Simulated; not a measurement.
Reactions of CH$_{5}$ClSeSi, SMILES `C[SiH](Cl)[SeH]`.

Computed with an electronic-structure code on PBE0-D4/def2-TZVP structures; ΔE is electronic, products minus reactants. CBS: MP2 limit from def2 TZ/QZ plus the TZ coupled-cluster correction, frozen cores. This one scheme is used for every species, atoms too. DFT in def2-TZVPP. B3LYP here is the variant with VWN-RPA as its local correlation; programs differ in this. Open shells (•) are unrestricted, without spin–orbit coupling. Spin–orbit coupling would lower the free atoms: a little for Cl. def2 core potentials past Kr. Bonds to In, Se are less sure, by a few kJ/mol each and by 10 to 20 or more in all where they break to atoms, as the def2 sets lack core-valence functions. Scalar relativity is left out up to krypton. One conformer a species, not always the lowest.

```csv
reaction,CCSD(T)/CBS(def2) (kJ/mol)
`C[SiH](Cl)[SeH]` + `C1CO1` → `[SeH]C1CO1` + `C[SiH2]Cl`,?
`C[SiH](Cl)[SeH]` + H–F → `C[SiH](F)[SeH]` + HCl,-37
`C[SiH](Cl)[SeH]` + `B[SiH2]O` → `B[SiH2]OC` + `Cl[SiH2][SeH]`,111
`C[SiH](Cl)[SeH]` + H₂S → `S[SiH](Cl)[SeH]` + CH₄,-57
`C[SiH](Cl)[SeH]` + CH₃OH → `CO[SiH](C)[SeH]` + HCl,-3
`C[SiH](Cl)[SeH]` + CH₃SH → `CS[SiH](C)Cl` + H₂Se,?
`C[SiH](Cl)[SeH]` + `FCS[SiH3]` → `C[Si](F)(Cl)[SeH]` + `CS[SiH3]`,?
`C[SiH](Cl)[SeH]` → Cl• + `C[SiH][SeH]`•,476
`C[SiH](Cl)[SeH]` + NH₃ → `C[SiH](N)Cl` + H₂Se,4
`C[SiH](Cl)[SeH]` + `[F][InH][Cl]` → `[F][In]([Cl])[SeH]` + `C[SiH2]Cl`,-38
```

Fill in the missing values. (Estimate.)

Computed: `C[SiH](Cl)[SeH]` + `C1CO1` → `[SeH]C1CO1` + `C[SiH2]Cl`: +113.4 kJ/mol; `C[SiH](Cl)[SeH]` + CH₃SH → `CS[SiH](C)Cl` + H₂Se: -0.7 kJ/mol; `C[SiH](Cl)[SeH]` + `FCS[SiH3]` → `C[Si](F)(Cl)[SeH]` + `CS[SiH3]`: -232.7 kJ/mol.

Largest T1 diagnostic: 0.015, for `[F][InH][Cl]`.

Wall-clock times of runs on species here (2 to 13 atoms): PBE0-D4/def2-TZVPP single point (26 runs), 0.15 to 7.5 s each on 2 to 4 threads, plus one NVIDIA H100 GPU for one of the runs; PBE0-D4/def2-TZVP vibrational analysis (25 runs), 1.2 s to 5.4 min each on 2 to 4 threads, plus one NVIDIA H100 GPU for one of the runs. They ran on various AMD EPYC, Arm Neoverse and Intel Xeon processors (where recorded). Some hosts and some GPUs were shared with other jobs. The program was a development build.
